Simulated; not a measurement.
`[OH][GaH][Br]` + `[AlH2][CH2]CI` → `[OH][GaH][CH2][AlH2]` + `BrCI`  (formal exchange of groups at a Ga–Br bond)

Computed with an electronic-structure code on PBE0-D4/def2-TZVP structures; ΔE is electronic, products minus reactants. CCSD(T)/CBS adds triple-zeta CCSD(T) − MP2 to the extrapolated MP2 energy (def2 sets, frozen cores). Functionals use def2-TZVPP. B3LYP here is the variant with VWN-RPA as its local correlation; programs differ in this. Elements past krypton have def2 core potentials. For Br, Ga, I outer-core shells are correlated without core-valence functions, which leaves a few kJ/mol of doubt a bond. Scalar relativity is left out up to krypton. One conformer a species, not always the lowest.

```tsv
level	ΔE (kJ/mol)	difference from CCSD(T)/CBS
PBE-D4	143.4	-0.5
r2SCAN-D4	152.7	8.8
PBE0-D4	151.8	7.9
B3LYP-D4	149.9	6.0
ωB97X-V	150.7	6.8
ωB97M-V	149.9	6.0
B2PLYP	150.4	6.5
PBE	144.5	0.6
r2SCAN	152.8	8.9
PBE0	152.7	8.8
B3LYP	151.8	7.9
HF/def2-TZVPP	177.0	33.1
MP2/def2-TZVPP	145.9	2.0
SCS-MP2/def2-TZVPP	146.3	2.4
CCSD/def2-TZVPP	149.8	5.9
CCSD(T)/def2-TZVPP	146.3	2.4
HF/def2-QZVPP	176.3	32.4
MP2/def2-QZVPP	144.2	0.3
SCS-MP2/def2-QZVPP	145.3	1.4
HF/CBS(def2)	176.2	32.3
MP2/CBS(def2)	143.5	-0.4
CCSD/CBS(def2)	147.4	3.5
CCSD(T)/CBS	143.9	0
```

Largest T1 diagnostic among the species: 0.014.

In def2-TZVPP, CCSD(T) changes the Hartree–Fock value by −30.7 kJ/mol (the triples alone add −3.5 kJ/mol) and MP2 changes it by −31.2 kJ/mol. From PBE to PBE0 (25 % exact exchange), in def2-TZVPP and without D4, ΔE moves by +8.2 kJ/mol.

CCSD(T)/CBS has its own doubt, a few kJ/mol and more with outer-core shells, so smaller differences from it don't rank the levels.

Wall-clock times of runs on species here (5 to 10 atoms): PBE-D4/def2-TZVPP single point (4 runs), 1.6 to 4.5 s each; r2SCAN-D4/def2-TZVPP single point (4 runs), 2.7 to 8 s each; MP2/def2-QZVPP single point (4 runs), 11 to 32 s each; CCSD(T)/def2-TZVPP single point (4 runs), 17 s to 3.2 min each. They ran on 2 to 4 threads of Arm Neoverse N1 or Arm Neoverse V1 (where recorded). Some hosts were shared, so the times are rough. The program was a development build.
